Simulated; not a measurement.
Mulliken charges of `C#CC#[C][AlH2]` from B3LYP/def2-TZVPP (PBE0-D4/def2-TZVP geometry).

| atom | x (Å) | y (Å) | z (Å) | charge (e) |
| --- | --- | --- | --- | --- |
| C1 | -2.577 | 1.092 | 1.378 | 0.080 |
| C2 | -1.582 | 0.669 | 0.844 | -0.279 |
| C3 | -0.458 | 0.192 | 0.243 | 0.034 |
| C4 | 0.550 | -0.235 | -0.295 | -0.373 |
| Al5 | 2.123 | -0.904 | -1.136 | 0.553 |
| H6 | -3.455 | 1.466 | 1.849 | 0.261 |
| H7 | 2.404 | -0.503 | -2.637 | -0.138 |
| H8 | 3.087 | -1.834 | -0.300 | -0.138 |

Question: By hand: the dipole of these point charges (1 e Å = 4.8032 D).

Answer: Σ q r = (-0.471, 0.200, 0.253) e Å, of length 0.571 e Å = 2.74 D.

Question: How does the dipole of the full density compare? (Estimate.)

Answer: The calculation gave: (-0.110, 0.047, 0.059) e Å, 0.64 D; the point charges give 4.28 times that, at 0° from its direction.

Point charges leave out the atoms' own dipoles, such as those of lone pairs, and Mulliken's split depends on the basis, so the two needn't agree.

B3LYP here is the variant with VWN-RPA as its local correlation; programs differ in this.

Wall times of runs on this molecule (8 atoms): PBE0-D4/def2-TZVPP single point, 4.7 s; PBE0-D4/def2-TZVP relaxation, 31 s; PBE0-D4/def2-TZVP vibrational analysis, 3.7 min. They ran on 2 threads of Arm Neoverse N1. The hosts were shared, so the times are rough. The program was a development build.
